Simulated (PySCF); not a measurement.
## How ionic is MTl along the halogens?

PBE0 in PySCF with def2-SVP on every atom (core potentials on I, Tl, At), for the lowest determinant that a PBE0 search found; no spin–orbit coupling. A negative dipole means M(+)Tl(−).

| M | state (unpaired electrons) | Re (Å) | μ (D) |
| --- | --- | --- | --- |
| F | singlet (closed shell) | 2.095 | 3.67 |
| Cl | singlet (closed shell) | 2.519 | 4.16 |
| Br | singlet (closed shell) | 2.668 | 4.43 |
| I | singlet (closed shell) | 2.867 | 4.63 |
| At | singlet (closed shell) | 2.944 | 4.35 |

Question: Give the ionic character |μ|/(e·Re) of each, with 1 e·Å = 4.803 D, and the positive end.

Answer: TlF 36 % (Tl positive), TlCl 34 % (Tl positive), TlBr 35 % (Tl positive), TlI 34 % (Tl positive), TlAt 31 % (Tl positive). Lone pairs and polarisation enter μ too, so this number is only a rough measure of charge transfer.

These are scalar-relativistic numbers at best; spin–orbit coupling would shift them, the dissociation energy most.
